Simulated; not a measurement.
## Telling isomers of C3H2OZn apart by their spectra

These gas-phase data were calculated for one isomer of C3H2OZn at B3LYP-D3(BJ)/def2-SVP (harmonic, unscaled wavenumbers; equilibrium rotational constants with average atomic masses):

```
rotational constants            : 52.6, 0.9283, 0.9122 GHz
all wavenumbers above 1500 cm⁻¹ : 2911, 2237, 1910, 1789
dipole moment                   : 3.25 D (PBE0/def2-TZVPD)
```

Candidates:

(1) `O=[C]1C=[CH][Zn]1`, a singlet
(2) `O=CC#[C][ZnH]`, a singlet

Task: Which structure fits?

Result: Candidate (2). The band at 2237 cm⁻¹ lies where the C≡C stretch is expected; (1) has no mode between 2050 and 2400 cm⁻¹.

The same quantities for all candidates:

|  | rotational constants (GHz) | wavenumbers above 1500 cm⁻¹ | dipole (D) | E above the lowest, B3LYP-D3(BJ)/def2-SVP (kcal/mol) |
| --- | --- | --- | --- | --- |
| (1) | 6.223, 2.98, 2.015 | 3208, 3123, 1896, 1536 | 2.95 | 3.1 |
| (2) | 52.6, 0.9283, 0.9122 | 2911, 2237, 1910, 1789 | 3.25 | 0.0 |

Harmonic stretches to hydrogen usually lie a few per cent above observed fundamentals. Programs: an electronic-structure code.

Time and hardware: 6 timed runs behind this (inputs of 7 atoms) took 29 s to 4.8 min of wall time each (median 59 s), on one thread of Intel Xeon at 2.5 GHz (Skylake/Cascade Lake). The hosts were shared, and the program was a development build.
